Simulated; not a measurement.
Saddle point of CH5GaO2, closed shell (CH₅GaO₂ ([CH3][Ga]([OH])[OH]) → CH₃GaO ([CH3][Ga][O]) + H₂O (still joined by a long Ga–O bond); bonds formed: O2–H4; bonds broken: O3–H4; bonds weakened to dative contacts: Ga1–O2), PBE0-D4/def2-TZVP structure:

Ga1  (-0.386, -0.472, -0.331)
O2  (0.625, -1.064, 1.422)
O3  (-0.645, -2.150, -0.309)
H4  (0.191, -1.905, 0.887)
C5  (-0.350, 1.412, -0.734)
H6  (1.581, -1.150, 1.476)
H7  (-0.940, 1.629, -1.624)
H8  (0.680, 1.733, -0.900)
H9  (-0.756, 1.967, 0.112)
(Å)

Energies are electronic, without zero-point energy. Barriers and step energies count from the start structure reached by relaxing down the imaginary mode; all methods use the PBE0-D4 structures, on which another method's saddle can fall below an end. Basis: def2-TZVPP, with def2-QZVPP for the basis limit; cores frozen in the correlated methods. Filled d shells of the heavier atoms are correlated. The def2 sets are not built for correlating such inner shells, so the correlated values are less sure here. B3LYP uses VWN-RPA correlation. Extrapolation: Hartree–Fock as exp(−7.88 √X), correlation as X^−2.97.

| method | barrier (kcal/mol) | step energy (kcal/mol) |
| --- | --- | --- |
| SPW92 | 36.49 | 38.19 |
| PBE-D4 | ? | 38.48 |
| BLYP-D4 | 40.26 | 38.41 |
| r2SCAN-D4 | 44.12 | 43.57 |
| B97M-V | 46.44 | 44.12 |
| PBE0-D4 | 45.91 | 45.31 |
| B3LYP-D4 | 45.65 | 44.02 |
| r2SCAN0-D4 | 48.88 | 48.39 |
| BHLYP-D4 | 53.03 | 51.33 |
| CAM-B3LYP-D4 | 47.79 | 46.71 |
| wB97X-V | 48.85 | 47.78 |
| wB97M-V | 47.74 | 46.44 |
| B2PLYP | ? | 43.70 |
| PBE-QIDH | 48.53 | 47.66 |
| RPA on PBE | ? | 44.06 |
| HF | 64.16 | 60.96 |
| MP2 | 45.64 | 44.16 |
| CCSD | 51.22 | 49.52 |
| CCSD(T) | 47.80 | 46.24 |

**Question.** Fill in the withheld barriers. (An estimate is asked for; the value comes from the calculation.)

**Answer.** By the calculation: PBE-D4 39.14; RPA on PBE 45.79; B2PLYP 45.57 kcal/mol. Each is the energy of the saddle less that of the start structure, by the same method.

For comparison, the barrier by CCSD(T) at an estimated basis limit (MP2 extrapolated from triple and quadruple zeta, plus CCSD(T) − MP2 in triple zeta) is 47.62 kcal/mol.

T1 diagnostic: at most 0.019.

Labels in which every atom is bracketed show which atoms are joined, not bond orders.

For scale, one of the runs: CCSD(T)/def2-TZVPP, 211 basis functions (an equivalent command: `dft run in.yaml --threads 4`). Time: 110 s of wall clock on 4 CPU threads; the host was shared. Peak host memory: 3.1 GiB.
